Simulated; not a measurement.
Reactions of `CBC1=CB1`.

Isolated molecules relaxed with PBE0-D4/def2-TZVP; ΔE leaves out vibrations. CCSD(T)/CBS is the MP2 limit (def2-TZVPP, def2-QZVPP) plus CCSD(T) − MP2 in def2-TZVPP, frozen cores. This one scheme is used for every species. DFT in def2-TZVPP. For Ge outer-core shells are correlated without core-valence functions, which leaves a few kJ/mol of doubt a bond. Scalar relativity is left out up to krypton. Each species was taken in one conformer, which may not be the lowest.

```tsv
reaction	B2PLYP (kcal/mol)	r2SCAN-D4 (kcal/mol)	HF/CBS(def2) (kcal/mol)	PBE-D4 (kcal/mol)	CCSD(T)/CBS(def2) (kcal/mol)
`CBC1=CB1` + PH₃ → `CBP` + `B1C=C1`	6.8	6.9	6.2	6.8	5.8
`CBC1=CB1` + H–F → `FC1=CB1` + `BC`	30.9	31.6	27.2	31.5	33.7
`CBC1=CB1` + `C[NH][AlH][F]` → `C[BH][AlH][F]` + `CNC1=CB1`	42.7	42.1	43.0	37.6	43.0
`CBC1=CB1` + `C=C=N` → `C=C=NC` + `BC1=CB1`	16.7	16.3	21.2	14.9	16.4
`CBC1=CB1` + `C[O][GeH]([NH2])[Cl]` → `C[O][Ge]([CH3])([NH2])[Cl]` + `BC1=CB1`	0.3	-1.5	6.7	-1.8	-1.7
`CBC1=CB1` + `N[SiH](O)F` → `CBO[SiH](N)F` + `B1C=C1`	-20.7	-18.6	-24.9	-17.0	-20.5
`CBC1=CB1` + `CNC` → `CBN(C)C` + `B1C=C1`	-22.8	-21.3	-21.4	-21.2	-23.9
`CBC1=CB1` + HCl → `CBCl` + `B1C=C1`	-11.9	-10.6	-14.3	-9.6	-11.8
`CBC1=CB1` + `C=N` → `C=NBC` + `B1C=C1`	-14.9	-14.9	-13.0	-15.3	-13.6
```

Largest T1 diagnostic: 0.015, for `C=C=N`.

Wall times of runs on species here: PBE0-D4/def2-TZVP vibrational analysis (20 runs), 1.2 s to 3.7 min each. They ran on 2 to 4 threads of various AMD EPYC, Arm Neoverse and Intel Xeon processors (where recorded), plus one NVIDIA H100 GPU for one of the runs. Some shared hosts and GPUs; development build.
